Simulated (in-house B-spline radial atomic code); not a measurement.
Ionisation energies along the 32-electron series, configuration [Ar] 3d10 4s2 4p2, as differences of self-consistent energies. NIST's values go from ground level to ground level; the uncertainty of those that are theory runs from under 0.1 % in few-electron ions to several per cent in heavy many-electron ones. Computed with a B-spline radial code for spherical atoms: non-relativistic Hartree-Fock, average of the configuration, point nuclei.

This level leaves out relativity, spin-orbit splitting included, which matters for heavy ions.

```tsv
ion	configuration after	ionisation energy (eV)	IE/(q+1)² (eV)	-ε less Coulomb ΔSCF (eV)	tabulated value (eV)	tabulated kind	computed minus tabulated (eV)
Dy34+	[Ar] 3d10 4s2 4p1	1406.6	1.1482	0.34962	1468	tabulated theory	-61.4
Ho35+	[Ar] 3d10 4s2 4p1	1478.1	1.1405	0.35086	1545	tabulated theory	-66.9
Er36+	[Ar] 3d10 4s2 4p1	1551.4	1.1332	0.35206	1625	tabulated theory	-73.6
Tm37+	[Ar] 3d10 4s2 4p1	?	?	?	?	tabulated theory	?
Yb38+	[Ar] 3d10 4s2 4p1	1703.1	1.1197	0.35438	1789	tabulated theory	-85.9
Lu39+	[Ar] 3d10 4s2 4p1	1781.5	1.1134	0.3555	1875	tabulated theory	-93.5
Hf40+	[Ar] 3d10 4s2 4p1	1861.6	1.1074	0.35659	1963	tabulated theory	-101.4
Ta41+	[Ar] 3d10 4s2 4p1	1943.4	1.1017	0.35765	2053	tabulated theory	-109.6
W42+	[Ar] 3d10 4s2 4p1	2027.0	1.0963	0.35869	2149.1	semi-empirical	-122.1
Re43+	[Ar] 3d10 4s2 4p1	?	?	?	?	tabulated theory	?
Os44+	[Ar] 3d10 4s2 4p1	2199.1	1.086	0.36069	2336	tabulated theory	-136.9
Ir45+	[Ar] 3d10 4s2 4p1	2287.8	1.0812	0.36165	2435	tabulated theory	-147.2
Pt46+	[Ar] 3d10 4s2 4p1	2378.1	1.0766	0.36259	2536	tabulated theory	-157.9
Au47+	[Ar] 3d10 4s2 4p1	2470.2	1.0721	0.36351	2640	tabulated theory	-169.8
Hg48+	[Ar] 3d10 4s2 4p1	2564.0	1.0679	0.36441	2745	tabulated theory	-181.0
Tl49+	[Ar] 3d10 4s2 4p1	?	?	?	?	tabulated theory	?
Pb50+	[Ar] 3d10 4s2 4p1	2756.6	1.0598	0.36615	2965	tabulated theory	-208.4
Bi51+	[Ar] 3d10 4s2 4p1	2855.5	1.056	0.36699	3078	tabulated theory	-222.5
Po52+	[Ar] 3d10 4s2 4p1	2956.1	1.0524	0.36781	3194	tabulated theory	-237.9
```

**Question.** Fill in the row of Tm37+.

**Answer.** ionisation energy (eV): 1626.4; IE/(q+1)² (eV): 1.1263; -ε less Coulomb ΔSCF (eV): 0.35323; tabulated value (eV): 1706; computed minus tabulated (eV): -79.6.

**Question.** Fill in the row of Re43+.

**Answer.** ionisation energy (eV): 2112.2; IE/(q+1)² (eV): 1.091; -ε less Coulomb ΔSCF (eV): 0.3597; tabulated value (eV): 2240; computed minus tabulated (eV): -127.8.

**Question.** Fill in the row of Tl49+.

**Answer.** ionisation energy (eV): 2659.4; IE/(q+1)² (eV): 1.0638; -ε less Coulomb ΔSCF (eV): 0.36529; tabulated value (eV): 2854; computed minus tabulated (eV): -194.6.

Timing: 38 timed runs behind this needed 0.04 to 0.07 s of wall time each (median 0.07 s), on one thread (processor not recorded).
